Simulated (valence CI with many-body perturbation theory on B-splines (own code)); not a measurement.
Forbidden lines of Rf65+

Level of theory: valence CI with perturbative core correlation (CI+MBPT): three valence electrons over a frozen Dirac-Fock core [Kr], radial functions for each j: 9 s, 9 p, 10 d, 8 f, 5 g, 3 h, 1 i, with the one-electron correlation potential Σ1 (screened to all orders), the two-electron term Σ2, the three-electron term Σ3, Breit, model QED; selected single and double excitations, second order for the rest (own B-spline code, finite nucleus).

No measured spectrum was set against this ion. As an estimate, large intervals hold to a few tenths of a per cent, small ones and those within an open d or f shell to about a per cent. The list stops below the first excitations out of the core. Only levels of the ground parity were solved; by the run's estimate the other parity begins above the list, which can be wrong where configurations are misplaced.

Lines 1 to 17 of 17 in falling wavelength, among levels below 1797600 cm⁻¹, chosen from the decays that carry over 1 % of a level's rate. Wavelengths and rates use the calculated energies. Electric multipoles are in the length gauge, E1 and E2 with the static RPA response of the core. S is in atomic units (e²a₀⁴ for E2 and M2, e²a₀⁶ for E3), for M1 in squared Bohr magnetons. Weak lines are less certain than strong ones. Lines between different terms over intervals too small for the method are left out, as are lines whose strength nearly cancels. The highest levels of a list are the least certain.

Levels are named by their leading jj configuration (3d3/2^4 stands for four electrons in 3d with j = 3/2), which in mixed levels can hold well under half, so a name can repeat and another be missing. Letters in brackets count levels of one name in rising energy.

| λ vac (Å) | Upper | Lower | Type | A (s⁻¹) | S (a.u.) |
| --- | --- | --- | --- | --- | --- |
| 1914 | (4d3/2^2 4d5/2) J=9/2 | (4d3/2^2 4d5/2) J=5/2 [a] | E2 | 1.92e-04 | 4.40e-05 |
| 1793 | (4d3/2^2 4d5/2) J=7/2 | (4d3/2^2 4d5/2) J=5/2 [a] | M1 | 1.59e+03 | 2.72e+00 |
| 131.9 | (4d3/2 4d5/2^2) J=3/2 | (4d3/2^2 4d5/2) J=5/2 [b] | M1 | 7.18e+05 | 2.44e-01 |
| 120.0 | (4d3/2 4d5/2^2) J=7/2 | (4d3/2^2 4d5/2) J=7/2 | M1 | 4.08e+06 | 2.09e+00 |
| 118.3 | (4d3/2^2 4d5/2) J=5/2 [a] | (4d3/2^3) J=3/2 | M1 | 1.27e+07 | 4.68e+00 |
| 116.1 | (4d3/2 4d5/2^2) J=9/2 | (4d3/2^2 4d5/2) J=7/2 | M1 | 4.50e+06 | 2.61e+00 |
| 115.6 | (4d3/2 4d5/2^2) J=9/2 | (4d3/2^2 4d5/2) J=9/2 | M1 | 7.97e+06 | 4.57e+00 |
| 114.6 | (4d3/2^2 4d5/2) J=3/2 | (4d3/2^3) J=3/2 | M1 | 9.83e+06 | 2.20e+00 |
| 113.3 | (4d3/2 4d5/2^2) J=3/2 | (4d3/2^2 4d5/2) J=1/2 | M1 | 2.40e+06 | 5.18e-01 |
| 112.5 | (4d3/2 4d5/2^2) J=7/2 | (4d3/2^2 4d5/2) J=5/2 [a] | M1 | 1.69e+07 | 7.13e+00 |
| 111.0 | (4d3/2^2 4d5/2) J=7/2 | (4d3/2^3) J=3/2 | E2 | 1.85e+04 | 2.23e-03 |
| 110.9 | (4d3/2^2 4d5/2) J=1/2 | (4d3/2^3) J=3/2 | M1 | 3.60e+06 | 3.65e-01 |
| 110.9 | (4d3/2^2 4d5/2) J=1/2 | (4d3/2^3) J=3/2 | E2 | 4.41e+04 | 1.32e-03 |
| 109.7 | (4d3/2 4d5/2^2) J=3/2 | (4d3/2^2 4d5/2) J=3/2 | M1 | 1.36e+07 | 2.67e+00 |
| 106.6 | (4d3/2 4d5/2^2) J=3/2 | (4d3/2^2 4d5/2) J=5/2 [a] | M1 | 5.70e+06 | 1.02e+00 |
| 97.48 | (4d3/2^2 4d5/2) J=5/2 [b] | (4d3/2^3) J=3/2 | M1 | 7.41e+05 | 1.53e-01 |
| 97.48 | (4d3/2^2 4d5/2) J=5/2 [b] | (4d3/2^3) J=3/2 | E2 | 1.84e+04 | 8.67e-04 |

Time and hardware: the run behind this needed 60 s of wall time on one thread of Arm Neoverse V1. The host was shared with other jobs, which can slow a run.
